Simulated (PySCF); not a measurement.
Species: SnEt(SiH3)3, C₂H₁₄Si₃Sn.
Z-matrix (Å and degrees, PBE0-D3(BJ)/def2-SVP geometry), rows numbered from 1:
```
Sn
C   1  2.1768
C   2  1.5208  1  113.14
H   2  1.1014  1  106.69  3  -122.90
H   2  1.1015  1  106.91  3   123.05
H   3  1.1030  2  111.45  1  -179.74
H   3  1.1021  2  111.86  1   -59.95
H   3  1.1020  2  111.92  1    60.34
Si  1  2.5691  2  110.97  3   175.71
H   9  1.4967  1  111.01  2    63.54
H   9  1.4970  1  110.82  2   -56.78
H   9  1.4959  1  109.96  2  -176.60
Si  1  2.5734  2  108.74  3    55.73
H  13  1.4971  1  110.22  2    45.64
H  13  1.4966  1  111.02  2   -74.24
H  13  1.4959  1  110.47  2   165.37
Si  1  2.5723  2  109.43  3   -63.80
H  17  1.4972  1  110.20  2   -51.11
H  17  1.4959  1  110.56  2  -170.86
H  17  1.4965  1  111.15  2    68.76
```

The closed-shell ground state was solved at several levels (PySCF, density fitting, gas phase). Atoms past krypton carry effective core potentials; spin–orbit coupling is left out.

```tsv
level	basis functions	HOMO (eV)	LUMO (eV)	gap (eV)	dipole (D)
B3LYP/pcSseg-1 (def2-TZVP on Sn)	226	-7.26	-0.58	6.68	1.11
CAM-B3LYP/def2-SVPD	256	-8.58	0.51	9.09	0.94
```

Problem. Estimate the row for PBE0/pcSseg-1 (def2-TZVP on Sn), a basis of 226 functions; the other rows only guide the guess.

Solution. HOMO -7.47 eV, LUMO -0.44 eV, gap 7.03 eV, dipole 1.10 D.

Problem. Over all these levels, which gives the widest orbital gap and which the narrowest?

Solution. CAM-B3LYP/def2-SVPD (range-separated hybrid) has the widest, 9.09 eV, and B3LYP/pcSseg-1 (def2-TZVP on Sn) (global hybrid, 20 % exact exchange) the narrowest, 6.68 eV. Functional and basis both differ between the two, so the spread mixes both effects.

Problem. How far do the dipole and the HOMO energy spread over the levels?

Solution. The dipole runs from 0.94 to 1.11 D (mean 1.05 D) and the HOMO from -8.58 to -7.26 eV.

Wall time of the runs with 20 atoms in the input: B3LYP/pcSseg-1 Sn:def2-TZVP NMR shielding, 71 s; PBE0/pcSseg-1 Sn:def2-TZVP NMR shielding, 88 s; TDDFT CAM-B3LYP/def2-SVPD, 2.3 min. They ran on one thread of Intel Xeon at 2.7 GHz. The times give a sense of scale, and aren't a controlled comparison. The hosts were shared with other jobs.
